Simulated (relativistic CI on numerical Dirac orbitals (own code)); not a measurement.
One change at a time: Bh⁸⁸⁺

Base calculation: Dirac-Coulomb-Breit CI, separate exchange-only KLI orbitals for each configuration, model QED (radiative potential, 1s self-energy scaled to tabulated hydrogen-like ionisation energies), unscaled Slater integrals.

Configurations in the expansion (outside the closed core [Ne]): 3s2 3p6 3d, 3s2 3p5 3d2, 3s 3p6 3d2, 3s2 3p6 4s, 3s2 3p6 4p, 3s2 3p6 4d, 3s2 3p5 3d 4s, 3s2 3p6 4f, 3s2 3p5 3d 4p, 3s2 3p5 3d 4d, 3s2 3p5 3d 4f, 3s2 3p6 5s, 3s 3p6 3d 4s, 3s2 3p6 5p, 3s2 3p6 5d, 3s 3p6 3d 4p, 3s2 3p6 5f, 3s2 3p6 5g, 3p6 3d2 4p, 3s 3p6 3d 4d, 3s 3p6 4s2, 3p6 3d3, 3p5 3d4, 3p5 3d3 4s, 3p6 3d2 4s, 3p5 3d2 4s2. Double excitations out of closed p, d and f shells are left out; levels of such configurations are missing from the list, as are those of other unlisted configurations, and high levels can miss mixing partners. These lack a partner that the ground configuration has and come out too high: 3s2 3p5 3d 4p, 3s2 3p5 3d 4d, 3s2 3p5 3d 4f.

The lowest level and the first level of each name with at least 55 % of one term (blank where a level has no safe partner in the second run):

```
               Level  Base (eV)  Shift (eV)
   3s2 3p6 3d 2D_3/2       0.00        0.00
 3s2 3p5 3d2 4D°_1/2     425.05       -0.85
   3s2 3p6 3d 2D_5/2     425.48        0.00
 3s2 3p5 3d2 4G°_9/2     835.13       -0.85
3s2 3p5 3d2 2H°_11/2     851.08       -0.85
 3s2 3p5 3d2 2G°_9/2     880.62       -0.85
 3s2 3p5 3d2 2F°_5/2     921.37       -0.85
 3s2 3p5 3d2 2P°_1/2     930.37       -0.85
3s2 3p5 3d2 4G°_11/2    1258.09       -0.85
   3s 3p6 3d2 4F_3/2    3067.00       -0.67
 3s2 3p5 3d2 2H°_9/2    3097.83       -0.84
   3s 3p6 3d2 4F_7/2    3486.48       -0.68
   3s 3p6 3d2 4P_3/2    3503.78       -0.68
   3s 3p6 3d2 2G_9/2    3512.14       -0.68
```

At this charge energies of transitions that change n are usually good to better than 1 %, and those within a shell (Δn = 0) to a few per cent.

Q: One thing was changed in a second run, which moved the levels as shown. Which?
A. QED terms removed
B. Breit term removed
C. non-relativistic limit
D. one mean potential for all configurations
E. configuration mixing switched off

A: D. One mean potential for all configurations. One potential for all configurations removes the relaxation of the orbitals, which moves whole configurations and changes the integrals a little.

LS names give the leading component of a level, which can be under half, so a name can repeat, a term be missing and a line seem to break the LS rules.

Of two timed runs behind this, the shorter needed 1.6 s of wall time and the longer 2 s, on one thread of Arm Neoverse V1. The hosts were shared, so the times are rough.
